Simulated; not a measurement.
# Redistribution: C3H9B + C2H7BS2 → C3H9BS + C2H7BS

Species: C3H9B `BC(C)C`, singlet; C2H7BS2 `CCB(S)S`, singlet; C3H9BS `CC(C)BS`, singlet; C2H7BS `CCBS`, singlet. The partners trade H for SH; both sit on B, so the bond types are kept.

Shapes, held fixed at every level: PBE0-D4/def2-TZVP. Flexible molecules stand in one conformer, not always the lowest. Programs: an electronic-structure code. The zero-point and thermal change to 298 K, harmonic and unscaled (PBE0-D4/def2-TZVP), is +3.9 kJ/mol.

```json
{"level": "SPW92/def2-TZVPP", "kind": "LDA", "ΔH(298 K) (kJ/mol)": "-30.0", "less CCSD(T)/CBS estimate": "-2.8", "core time (sum over the molecules)": "22 s"}
{"level": "PBE-D4/def2-TZVPP", "kind": "GGA", "ΔH(298 K) (kJ/mol)": "-30.2", "less CCSD(T)/CBS estimate": "-3.0", "core time (sum over the molecules)": "46 s"}
{"level": "B3LYP-D4/def2-TZVPP", "kind": "global hybrid", "ΔH(298 K) (kJ/mol)": "-27.8", "less CCSD(T)/CBS estimate": "-0.6", "core time (sum over the molecules)": "85 s"}
{"level": "wB97M-V/def2-TZVPP", "kind": "range-separated hybrid", "ΔH(298 K) (kJ/mol)": "-26.4", "less CCSD(T)/CBS estimate": "+0.8", "core time (sum over the molecules)": "3.1 min"}
{"level": "wB97X-V/def2-TZVPP", "kind": "range-separated hybrid", "ΔH(298 K) (kJ/mol)": "-25.9", "less CCSD(T)/CBS estimate": "+1.3", "core time (sum over the molecules)": "2.1 min"}
{"level": "CCSD(T)/def2-SVP", "kind": "coupled cluster or CI", "ΔH(298 K) (kJ/mol)": "-32.3", "less CCSD(T)/CBS estimate": "-5.1", "core time (sum over the molecules)": "81 s"}
{"level": "CCSD/def2-SVP", "kind": "coupled cluster or CI", "ΔH(298 K) (kJ/mol)": "-31.0", "less CCSD(T)/CBS estimate": "-3.8", "core time (sum over the molecules)": "–"}
{"level": "CCSD(T)/CBS estimate", "kind": "coupled cluster or CI", "ΔH(298 K) (kJ/mol)": "-27.2", "less CCSD(T)/CBS estimate": "0.0", "core time (sum over the molecules)": "53 min"}
```

The highest level, CCSD(T)/CBS estimate, gives ΔH(298 K) = -27.2 kJ/mol; the levels span -32.3 to -25.9. The column of differences is taken from that level and isn't an error. No measured value is set beside it here. The CBS estimate extrapolates MP2 from def2-TZVPP and def2-QZVPP and adds CCSD(T) − MP2 in the triple-zeta set, cores frozen. Core time is wall time times threads, on shared x86 and Arm servers, and rough.

Run times: 28 of the runs behind this (inputs of 11 to 14 atoms) took 1.7 s to 5.3 min of wall time each (median 7.5 s), on 2 to 4 threads of Arm Neoverse V1 (where recorded). For example: PBE-D4/def2-TZVPP single point (4 runs), 3.3 to 5.5 s each; CCSD(T)/def2-SVP single point (4 runs), 5.5 to 8 s each; B3LYP-D4/def2-TZVPP single point (4 runs), 6.5 to 9 s each; wB97X-V/def2-TZVPP single point (4 runs), 9.5 to 15 s each; wB97M-V/def2-TZVPP single point (4 runs), 13 to 21 s each; PBE0-D4/def2-TZVP vibrational analysis (4 runs), 3.5 to 5.3 min each. This isn't a like-for-like benchmark. Some hosts were shared, and the program was a development build.
